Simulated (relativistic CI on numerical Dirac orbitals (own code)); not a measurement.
**Lv XLVIII: q coefficients and field-shift factors**

These numbers are calculated, not measured: Dirac-Coulomb-Breit CI, separate exchange-only KLI orbitals for each configuration, derivatives by finite differences, unscaled Slater integrals, QED left out (own radial code, finite nucleus).

Configurations in the expansion (outside the closed core [Kr] 4d10 4f14): 5s²5p⁶5d, 5s²5p⁶5f, 5s²5p⁵5d², 5s²5p⁵5d5f, 5s²5p⁶6s, 5s5p⁶5d², 5s²5p⁶6p. Double excitations out of closed p, d and f shells are left out; levels of such configurations are missing from the list, as are those of other unlisted configurations, and high levels can miss mixing partners.

With x = (α/α₀)² − 1 an excitation energy changes as ω = ω₀ + qx; K = 2q/ω₀ is the relative enhancement. Terms are leading LS components, so labels can repeat. The field-shift factor is F = δν/δ⟨r²⟩ for the transition from the lowest level.

Lowest level 5s²5p⁶5d ²D3/2.

```
            Level  ω₀ (cm⁻¹)  q (cm⁻¹)  F (GHz/fm²)
   5s²5p⁶5d ²D5/2     418325    427700          223
 5s²5p⁵5d² ⁴D°3/2    1435311    107100          431
 5s²5p⁵5d² ⁴D°1/2    1450279    121000          440
 5s²5p⁵5d² ⁴F°5/2    1466086    111700          436
 5s²5p⁵5d² ²G°7/2    1475563    106000          434
 5s²5p⁵5d² ²P°3/2    1537973    114500          444
 5s²5p⁵5d² ⁴D°5/2    1830575    532400          652
 5s²5p⁵5d² ⁴G°9/2    1856831    532900          655
 5s²5p⁵5d² ⁴F°7/2    1862941    536400          658
 5s²5p⁵5d² ⁴D°3/2    1877857    539500          655
 5s²5p⁵5d² ⁴P°5/2    1880734    537400          658
5s²5p⁵5d² ²H°11/2    1891498    533400          661
 5s²5p⁵5d² ²G°7/2    1894671    533100          658
```

At this charge energies of transitions that change n are usually good to better than 1 %, and those within a shell (Δn = 0) to a few per cent.

Problem. Which transition from the lowest level has the largest |K|?

Solution. 5s²5p⁶5d ²D5/2 at 418325 cm⁻¹, K = 2.04.
